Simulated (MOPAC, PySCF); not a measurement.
B10H10N2, neutral singlet in the gas phase. 

Cartesian coordinates (Å):
```xyz
22

N     -0.0013     1.1756     1.3603
B      0.0006     0.8710    -1.3289
N     -0.0005    -1.1757     1.3602
B      0.0012    -0.8709    -1.3289
B      0.9187     1.4472     0.1631
B      0.9196    -1.4467     0.1630
B     -0.9199     1.4465     0.1619
B     -0.9190    -1.4471     0.1618
B      1.1086     0.0003     1.2725
B      1.4148     0.0005    -0.7178
B     -1.1100    -0.0004     1.2715
B     -1.4139    -0.0004    -0.7199
H      0.0012     1.5511    -2.3147
H      0.0021    -1.5510    -2.3149
H      1.7144     2.3299     0.2965
H      1.7159    -2.3289     0.2964
H     -1.7165     2.3285     0.2944
H     -1.7151    -2.3296     0.2942
H      2.0076     0.0005     2.0540
H      2.4918     0.0009    -1.2365
H     -2.0102    -0.0007     2.0516
H     -2.4901    -0.0008    -1.2401
```
Charge 0, spin multiplicity 1.

All levels are single points at this geometry (B3LYP-D3(BJ)/def2-SVP); Pople sets use spherical d functions. Orbital energies aren't observables, and empty levels follow the basis.

PBE/6-31G* in PySCF gives HOMO (eV) = -6.82.

**Question.** Estimate the HOMO (eV) from each of these levels: CAM-B3LYP-D3(BJ)/def2-SVP in PySCF; PBE-D3(BJ)/def2-SVP in PySCF; PBE0-D3(BJ)/def2-SVP in PySCF; B3LYP/6-31G* in PySCF; HF/6-31G* in PySCF; AM1 in MOPAC; PM6 in MOPAC; PM7 in MOPAC.

**Answer.** 
```tsv
level	HOMO (eV)
CAM-B3LYP-D3(BJ)/def2-SVP in PySCF	-9.42
PBE-D3(BJ)/def2-SVP in PySCF	-6.91
PBE0-D3(BJ)/def2-SVP in PySCF	-8.17
B3LYP/6-31G* in PySCF	-7.83
HF/6-31G* in PySCF	-11.02
AM1 in MOPAC	-9.95
PM6 in MOPAC	-10.05
PM7 in MOPAC	-10.47
```
